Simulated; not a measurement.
Reactions of `CCCc1ccccc1`.

Calculated with an electronic-structure code (gas phase, PBE0-D4/def2-TZVP geometries, no zero-point term in ΔE). CCSD(T)/CBS adds triple-zeta CCSD(T) − MP2 to the extrapolated MP2 energy (def2 sets, frozen cores). This one scheme is used for every species, atoms too. For atomizations the MP2-based limit and the directly extrapolated one differ by several kJ/mol either way, and by 10 to 25 for some Ge, Se and Sn compounds, so smaller differences from it don't rank the levels. Functionals use def2-TZVPP. B3LYP here is the variant with VWN-RPA as its local correlation; programs differ in this. No spin–orbit coupling; open shells (•) take unrestricted orbitals. Spin–orbit coupling would lower the free atoms: a little for C. Bonds to As are less sure, by a few kJ/mol each and by 10 to 20 or more in all where they break to atoms, as the def2 sets lack core-valence functions. Scalar relativity is left out up to krypton. Each species was taken in one conformer, which may not be the lowest.

```json
{"reaction": "`CCCc1ccccc1` → 9 C• + 12 H•", "B3LYP-D4 (eV)": "97.97", "PBE-D4 (eV)": "100.61", "ωB97X-V (eV)": "97.78", "CCSD(T)/CBS(def2) (eV)": "97.55"}
{"reaction": "`CCCc1ccccc1` + H₂ → `Cc1ccccc1` + `CC`", "B3LYP-D4 (eV)": "-0.64", "PBE-D4 (eV)": "-0.60", "ωB97X-V (eV)": "-0.62", "CCSD(T)/CBS(def2) (eV)": "-0.58"}
{"reaction": "`CCCc1ccccc1` + `CCS` → `CCSCc1ccccc1` + `CC`", "B3LYP-D4 (eV)": "-0.03", "PBE-D4 (eV)": "-0.04", "ωB97X-V (eV)": "0.02", "CCSD(T)/CBS(def2) (eV)": "0.02"}
{"reaction": "`CCCc1ccccc1` + `[AlH2][SH]` → `CCC[S][AlH2]` + `c1ccccc1`", "B3LYP-D4 (eV)": "0.24", "PBE-D4 (eV)": "0.22", "ωB97X-V (eV)": "0.26", "CCSD(T)/CBS(def2) (eV)": "0.26"}
{"reaction": "`CCCc1ccccc1` + HCl → `CCCCl` + `c1ccccc1`", "B3LYP-D4 (eV)": "0.24", "PBE-D4 (eV)": "0.25", "ωB97X-V (eV)": "0.25", "CCSD(T)/CBS(def2) (eV)": "0.28"}
{"reaction": "`CCCc1ccccc1` + `N[AsH2]` → `CC[AsH]N` + `Cc1ccccc1`", "B3LYP-D4 (eV)": "-0.18", "PBE-D4 (eV)": "-0.19", "ωB97X-V (eV)": "-0.15", "CCSD(T)/CBS(def2) (eV)": "-0.19"}
{"reaction": "`CCCc1ccccc1` + CH₃OH → `COc1ccccc1` + `CCC`", "B3LYP-D4 (eV)": "0.11", "PBE-D4 (eV)": "0.08", "ωB97X-V (eV)": "0.12", "CCSD(T)/CBS(def2) (eV)": "0.23"}
{"reaction": "`CCCc1ccccc1` + `C1=CCCC1` → `CC1CC=CC1` + `CCc1ccccc1`", "B3LYP-D4 (eV)": "-0.04", "PBE-D4 (eV)": "-0.04", "ωB97X-V (eV)": "-0.04", "CCSD(T)/CBS(def2) (eV)": "-0.05"}
{"reaction": "`CCCc1ccccc1` + `c1ccccc1` → `c1ccc(CCc2ccccc2)cc1` + CH₄", "B3LYP-D4 (eV)": "-0.26", "PBE-D4 (eV)": "-0.25", "ωB97X-V (eV)": "-0.22", "CCSD(T)/CBS(def2) (eV)": "-0.24"}
{"reaction": "`CCCc1ccccc1` + `O[SiH](F)S` → `CO[SiH](F)S` + `CCc1ccccc1`", "B3LYP-D4 (eV)": "0.55", "PBE-D4 (eV)": "0.60", "ωB97X-V (eV)": "0.57", "CCSD(T)/CBS(def2) (eV)": "0.64"}
```

Largest T1 diagnostic: 0.012, for `O[SiH](F)S`.

Wall times of runs on species here (2 to 28 atoms): PBE-D4/def2-TZVPP single point (23 runs), 0.1 to 12 s each on 2 to 10 threads, plus one NVIDIA H100 GPU for 7 of the runs; B3LYP-D4/def2-TZVPP single point (23 runs), 0.1 to 11 s each on 2 to 10 threads, plus one NVIDIA H100 GPU for 7 of the runs; PBE0-D4/def2-TZVP relaxation (23 runs), 0.15 to 60 s each on 2 to 10 threads, plus one NVIDIA H100 GPU for 7 of the runs; PBE0-D4/def2-TZVP vibrational analysis (16 runs), 0.15 s to 4.5 min each on 2 to 4 threads, plus one NVIDIA H100 GPU for 3 of the runs. They ran on various AMD EPYC, Arm Neoverse and Intel Xeon processors (where recorded). Some hosts and some GPUs were shared, and the program was a development build.
